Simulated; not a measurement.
The numbers below are computed, except where a source is named.
No3+, 99 electrons, occupied as [Rn] 5f12 7s1 (not the ground configuration).

Level of theory: scalar-relativistic Kohn-Sham, AM05, spin-polarised, spherical densities, finite nucleus; open shells are filled with parallel spins first (spin-orbit coupling, left out, can overturn this in heavy ions); Fermi nuclear charge, rms radius 5.9 fm (estimated from 0.836 A^(1/3) + 0.57 fm) (a radial shooting solver on a logarithmic mesh with Libxc functionals).

Energy parts (eV):
| part | energy |
|---|---|
| total | -993841.64 |
| kinetic | 1227795.92 |
| electron-nucleus | -2567443.76 |
| Hartree | 360878.47 |
| exchange-correlation | -15072.27 |

Orbitals (lengths in bohr, moments of r in powers of bohr):
1s up: occ. 1; eigenvalue (eV) -149877.3; <r^2> 0.0001929
1s down: occ. 1; eigenvalue (eV) -149877.2; <r^2> 0.0001929
2s up: occ. 1; eigenvalue (eV) -29235.19; <r^2> 0.002840
2s down: occ. 1; eigenvalue (eV) -29235.16; <r^2> 0.002840
2p up: occ. 3; eigenvalue (eV) -23290.49; <r^2> 0.002708
2p down: occ. 3; eigenvalue (eV) -23290.46; <r^2> 0.002708
3s up: occ. 1; eigenvalue (eV) -7643.452; <r^2> 0.01826
3s down: occ. 1; eigenvalue (eV) -7643.119; <r^2> 0.01826
3p up: occ. 3; eigenvalue (eV) -6030.895; <r^2> 0.02053
3p down: occ. 3; eigenvalue (eV) -6030.541; <r^2> 0.02053
3d up: occ. 5; eigenvalue (eV) -4848.692; <r^2> 0.01727
3d down: occ. 5; eigenvalue (eV) -4848.401; <r^2> 0.01727
4s up: occ. 1; eigenvalue (eV) -2085.088; <r^2> 0.08251
4s down: occ. 1; eigenvalue (eV) -2084.842; <r^2> 0.08251
4p up: occ. 3; eigenvalue (eV) -1560.619; <r^2> 0.09951
4p down: occ. 3; eigenvalue (eV) -1560.391; <r^2> 0.09951
4d up: occ. 5; eigenvalue (eV) -1110.341; <r^2> 0.1074
4d down: occ. 5; eigenvalue (eV) -1110.087; <r^2> 0.1074
4f up: occ. 7; eigenvalue (eV) -660.6127; <r^2> 0.1006
4f down: occ. 7; eigenvalue (eV) -660.2611; <r^2> 0.1005
5s up: occ. 1; eigenvalue (eV) -513.2515; <r^2> 0.3323
5s down: occ. 1; eigenvalue (eV) -512.2701; <r^2> 0.3319
5p up: occ. 3; eigenvalue (eV) -343.3869; <r^2> 0.4319
5p down: occ. 3; eigenvalue (eV) -342.1989; <r^2> 0.4315
5d up: occ. 5; eigenvalue (eV) -187.2314; <r^2> 0.5770
5d down: occ. 5; eigenvalue (eV) -185.9095; <r^2> 0.5767
6s up: occ. 1; eigenvalue (eV) -101.1211; <r^2> 1.549
6s down: occ. 1; eigenvalue (eV) -100.0023; <r^2> 1.554
6p up: occ. 3; eigenvalue (eV) -60.2732; <r^2> 2.428
6p down: occ. 3; eigenvalue (eV) -59.3444; <r^2> 2.423
5f up: occ. 7; eigenvalue (eV) -44.5807; <r^2> 1.140
5f down: occ. 5; eigenvalue (eV) -43.2848; <r^2> 1.146
7s up: occ. 1; eigenvalue (eV) -27.8333; <r^2> 8.389
6d up: occ. 0; eigenvalue (eV) -27.2365; <r^2> 5.256
7s down: occ. 0; eigenvalue (eV) -26.5628; <r^2> 8.594
6d down: occ. 0; eigenvalue (eV) -26.1803; <r^2> 5.235
7p up: occ. 0; eigenvalue (eV) -19.3752; <r^2> 13.36

The highest occupied level is 7s up at -27.833 eV. The density falls to 0.001 e/bohr^3 at r = 3.84 bohr. The electron density at the nucleus is 1.632e+07 e/bohr^3 (large components only). Summed over all electrons, <r^2> = 52.38 bohr^2, which gives a Langevin (diamagnetic) susceptibility term of -41.5 x 10^-6 cm^3/mol. The spin density at the nucleus is 702.0 e/bohr^3 (1s 2.0, 2s -2.2, 3s -11.7, 4s 8.6, 5s -34.5, 6s 28.8, 7s 711.0). Spin moment in Bohr magnetons: 3.

Run time: the calculation behind this took 0.48 s on one thread (processor not recorded).
